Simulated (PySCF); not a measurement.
Match the calculated data to a structure.

All candidates are C6H14OSi.

| technique | computed result |
| --- | --- |
| 1H NMR | chemical shifts (computed TMS as zero) by class: 4.75 (2 H), 3.92 (2 H), 1.72 (2 H), 0.92 (3 H), 0.63 (2 H), 0.06 (2 H), -0.14 (1 H) ppm [GIAO PBE0/pcSseg-1] |
| Rotational structure | rotational constants A, B, C: 6.796, 0.598, 0.582 GHz [GFN2-xTB] |
| Dipole | 0.72 D [PBE0/pcSseg-1] |
| NMR, other nuclei | isotropic shieldings of nuclei other than C and H, by class: 299 (1 O), 364 (1 Si) ppm [GIAO PBE0/pcSseg-1] |
| 13C NMR | chemical shifts (computed TMS as zero) by class: 71.2 (1 C), 29.5 (1 C), 11.2 (1 C), 3.8 (2 C), -4.8 (1 C) ppm [GIAO PBE0/pcSseg-1] |

Electronic properties: PySCF, gas phase, density fitting. Levels stand in brackets. The structure is a single GFN2-xTB conformer in the gas phase; no vibrational or solvent corrections. NMR classes are plain means over equivalent atoms (diastereotopic ones count apart unless rotation or inversion swaps them), as if these changed places fast.

Question: Which candidate is it?
A. `COC[C@H]1CC[SiH2]C1`
B. `CC(=O)[SiH2]C(C)(C)C`
C. `C=CO[SiH2]C(C)(C)C`
D. `COC[SiH2]CC1CC1`
E. `CCCO[SiH2]C1CC1`

Answer: E. It is `CCCO[SiH2]C1CC1`. Numbering: `[CH3:1][CH2:2][CH2:3][O:4][SiH2:5][CH:6]1[CH2:7][CH2:8]1`. Its formula, C6H14OSi, gives 1 degree of unsaturation: 1 ring and 0 π bonds in the structure found. 6 carbons fall into 5 classes; from least to most shielded: chain sp3 carbon bound to oxygen [C3] (71.2 ppm), chain CH2 carbon [C2] (29.5 ppm), methyl carbon [C1] (11.2 ppm), three-membered-ring carbon [C7/C8] (3.8 ppm, 2 C, up to 5.5 ppm apart in this geometry), ring sp3 carbon bound to silicon [C6] (-4.8 ppm). Hydrogen classes from least to most shielded: 2 H on an oxygen-bound silicon, Si5 (4.75 ppm, a mean of values up to 0.6 ppm apart in this geometry), 2 H on an sp3 carbon bound to oxygen, C3 (3.92 ppm), 2 H on a chain CH2 carbon, C2 (1.72 ppm), 3 H on a methyl carbon, C1 (0.92 ppm, a mean of values up to 0.5 ppm apart in this geometry), 2 H on 2 three-membered-ring carbons, C7/C8 (0.63 ppm), 2 H on 2 three-membered-ring carbons, C7/C8 (0.06 ppm), 1 H on an sp3 carbon bound to silicon, C6 (-0.14 ppm). The other shieldings belong to: 299 ppm, silyl ether oxygen [O4]; 364 ppm, oxygen-bound silicon [Si5]. The optimised geometry has point group C1 and is an asymmetric top.

The others, at the same levels:
- `CC(=O)[SiH2]C(C)(C)C` fails: it has 4 carbon classes against 5; its computed 13C shifts are 246.1 (1 C), 45.0 (1 C), 29.4 (3 C), 22.3 (1 C) ppm, 1H shifts are 4.07 (2 H), 2.49 (3 H), 1.07 (9 H) ppm and rotational constant A is 2.624 GHz (against 6.796 GHz).
- `COC[SiH2]CC1CC1` fails: its computed 13C shifts are 65.0 (1 C), 63.4 (1 C), 16.5 (1 C), 9.9 (1 C), 7.8 (2 C) ppm, 1H shifts are 4.16 (2 H), 3.48 (3 H), 3.35 (2 H), 0.76 (2 H), 0.62 (1 H), 0.46 (2 H), 0.09 (2 H) ppm and rotational constant A is 2.150 GHz (against 6.796 GHz).
- `COC[C@H]1CC[SiH2]C1` fails: it has 6 carbon classes against 5; its computed 13C shifts are 84.8 (1 C), 61.5 (1 C), 46.4 (1 C), 36.6 (1 C), 12.5 (1 C), 10.1 (1 C) ppm, 1H shifts are 4.24 (1 H), 4.18 (1 H), 3.72 (1 H), 3.54 (3 H), 2.91 (1 H), 2.57 (1 H), 1.67 (1 H), 1.05 (1 H), 0.84 (1 H), 0.82 (1 H), 0.64 (1 H), 0.16 (1 H) ppm and rotational constant A is 4.606 GHz (against 6.796 GHz).
- `C=CO[SiH2]C(C)(C)C` fails: it has 4 carbon classes against 5; its computed 13C shifts are 152.9 (1 C), 100.7 (1 C), 27.3 (3 C), 21.4 (1 C) ppm, 1H shifts are 6.59 (1 H), 4.90 (1 H), 4.73 (2 H), 4.53 (1 H), 1.07 (9 H) ppm and rotational constant A is 3.323 GHz (against 6.796 GHz).

Each candidate is one conformer, not necessarily the lowest. The conformers computed, where there is a choice (atom-mapped SMILES and torsion angles):
- `[CH3:1][CH2:2][CH2:3][O:4][SiH2:5][CH:6]1[CH2:7][CH2:8]1`: C1–C2–C3–O4 -175°, C2–C3–O4–Si5 -67°, C3–O4–Si5–C6 -176°, O4–Si5–C6–C7 122°
- `[CH3:1][C:2](=[O:3])[SiH2:4][C:5]([CH3:6])([CH3:7])[CH3:8]`: C1–C2–Si4–C5 106°, C2–Si4–C5–C6 -173°
- `[CH3:1][O:2][CH2:3][SiH2:4][CH2:5][CH:6]1[CH2:7][CH2:8]1`: C1–O2–C3–Si4 178°, O2–C3–Si4–C5 56°, C3–Si4–C5–C6 59°, Si4–C5–C6–C7 -153°
- `[CH2:1]=[CH:2][O:3][SiH2:4][C:5]([CH3:6])([CH3:7])[CH3:8]`: C1–C2–O3–Si4 180°, C2–O3–Si4–C5 180°, O3–Si4–C5–C6 60°

The conformers of `COC[C@H]1CC[SiH2]C1` aren't listed.

Run times: 5 timed runs behind this (PBE0/pcSseg-1 NMR shielding; inputs of 22 atoms) took 30 s to 2 min of wall time each (median 70 s), on one thread of Arm Neoverse N1 (where recorded). Some hosts were shared with other jobs, which can slow a run.
